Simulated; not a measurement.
The numbers below are computed, except where a source is named.
Th3.25+, configuration [Hg] 5f1 6p5.75 (fractional occupations, a model configuration). Code: a radial shooting solver on a logarithmic mesh with Libxc functionals. Model: scalar-relativistic Kohn-Sham, r2SCAN, spin-unpolarised, spherical densities, finite nucleus; meta-GGA in the generalised Kohn-Sham scheme; Fermi nuclear charge, rms radius 5.7848 fm.

Normalised radial functions P(r) = r R(r), r in bohr:

```
   r/bohr * 5s, o 5d (the largest magnitude, 1.28, reaches the edge; | marks zero, & curves that meet)
0.0007506                             o *
 0.001165                             o  *
  0.00181                             o   *
  0.00281                             o    *
 0.004363                             o     *
 0.006774                             o     *
  0.01052                             o   *
  0.01633                             *o
  0.02536                       *     | o
  0.03969                    *        |   o
  0.06163                           * |       o
  0.09569                             |         o*
   0.1486                             | o    *
   0.2307              *   o          |
   0.3582                   o   *     |
   0.5562                             |            o             *
   0.8636                             |                       *o
    1.341                             |    *        o
    2.082                             *  o
    3.259                             &
     5.06                             &
```

5s: eigenvalue -308.08 eV, 4 radial nodes at r = 0.0160, 0.0657, 0.170, 0.387 bohr, <r> = 0.700 bohr, 90 % of the charge inside 0.988 bohr. 5d: eigenvalue -113.61 eV, 2 radial nodes at r = 0.161, 0.443 bohr, <r> = 0.932 bohr, 90 % of the charge inside 1.36 bohr.

Cost: the calculation behind this took 0.15 s (wall time) on one thread (processor not recorded).
